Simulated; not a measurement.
Trend from Ac to Lr: ionisation energy by Delta-SCF between NIST ground configurations, and size. Method: Dirac Kohn-Sham, PBE, spin-unpolarised, spherical densities, finite nucleus; open shells fill j = l - 1/2 first; Fermi nuclear charge, rms radius of each element as measured or else 0.836 A^(1/3) + 0.57 fm; computed with a radial shooting solver on a logarithmic mesh with Libxc functionals.

Ac: configuration [Rn] 6d1 7s2; IE (eV) 5.339; NIST (eV) 5.380; kind exp.; r at 0.001 e/bohr^3 (bohr) 5.54
Th: configuration [Rn] 6d2 7s2; IE (eV) 6.435; NIST (eV) 6.307; kind exp.; r at 0.001 e/bohr^3 (bohr) 5.46
Pa: configuration [Rn] 5f2 6d1 7s2; IE (eV) 5.635; NIST (eV) 5.9; kind semi-emp.; r at 0.001 e/bohr^3 (bohr) 5.42
U: configuration [Rn] 5f3 6d1 7s2; IE (eV) 5.667; NIST (eV) 6.194; kind exp.; r at 0.001 e/bohr^3 (bohr) 5.37
Np: configuration [Rn] 5f4 6d1 7s2; IE (eV) 6.740; NIST (eV) 6.266; kind exp.; r at 0.001 e/bohr^3 (bohr) 5.32
Pu: configuration [Rn] 5f6 7s2; IE (eV) 6.301; NIST (eV) 6.026; kind exp.; r at 0.001 e/bohr^3 (bohr) 5.24
Am: configuration [Rn] 5f7 7s2; IE (eV) 6.375; NIST (eV) 5.974; kind exp.; r at 0.001 e/bohr^3 (bohr) 5.20
Cm: configuration [Rn] 5f7 6d1 7s2; IE (eV) 5.531; NIST (eV) 5.992; kind exp.; r at 0.001 e/bohr^3 (bohr) 5.21
Bk: configuration [Rn] 5f9 7s2; IE (eV) 6.520; NIST (eV) 6.198; kind exp.; r at 0.001 e/bohr^3 (bohr) 5.12
Cf: configuration [Rn] 5f10 7s2; IE (eV) 6.592; NIST (eV) 6.282; kind exp.; r at 0.001 e/bohr^3 (bohr) 5.09
Es: configuration [Rn] 5f11 7s2; IE (eV) 6.665; NIST (eV) 6.368; kind exp.; r at 0.001 e/bohr^3 (bohr) 5.05
Fm: configuration [Rn] 5f12 7s2; IE (eV) 6.739; NIST (eV) 6.5; kind semi-emp.; r at 0.001 e/bohr^3 (bohr) 5.02
Md: configuration [Rn] 5f13 7s2; IE (eV) 6.815; NIST (eV) 6.6; kind semi-emp.; r at 0.001 e/bohr^3 (bohr) 4.99
No: configuration [Rn] 5f14 7s2; IE (eV) 6.892; NIST (eV) 6.626; kind exp.; r at 0.001 e/bohr^3 (bohr) 4.96
Lr: configuration [Rn] 5f14 7s2 7p1; IE (eV) 4.714; NIST (eV) 4.96; kind exp.; r at 0.001 e/bohr^3 (bohr) 5.21

Reference values: NIST Atomic Spectra Database (exp. = measured, semi-emp. = semi-empirical, theory = theoretical value adopted there). Spin polarisation and multiplet splitting are left out, so open shells lie too high by an amount that depends on their filling.

Beside tabulated values, note that spin-unpolarised runs miss the spin-polarisation part of the exchange energy of open shells.

Cost: 30 timed runs behind this took 0.24 to 0.3 s of wall time each (median 0.27 s), on one thread (processor not recorded).
